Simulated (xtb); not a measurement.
Species: C$_{3}$H$_{2}$O, SMILES `O=c1cc1` (charge 0, multiplicity 1).

**Question.** Give a relaxed geometry from xtb with GFN2-xTB.

**Answer.** This is not unique; one that fits is the end point of this relaxation (other conformers can exist; outside a Z-matrix the atoms follow the SMILES, hydrogens last).
Cartesian coordinates (Å) in one orientation:
```xyz
6

O      2.031    -0.167     0.013
C      0.845    -0.069     0.005
C     -0.468    -0.638    -0.017
C     -0.357     0.706     0.012
H     -1.152    -1.457    -0.041
H     -0.899     1.626     0.028
```
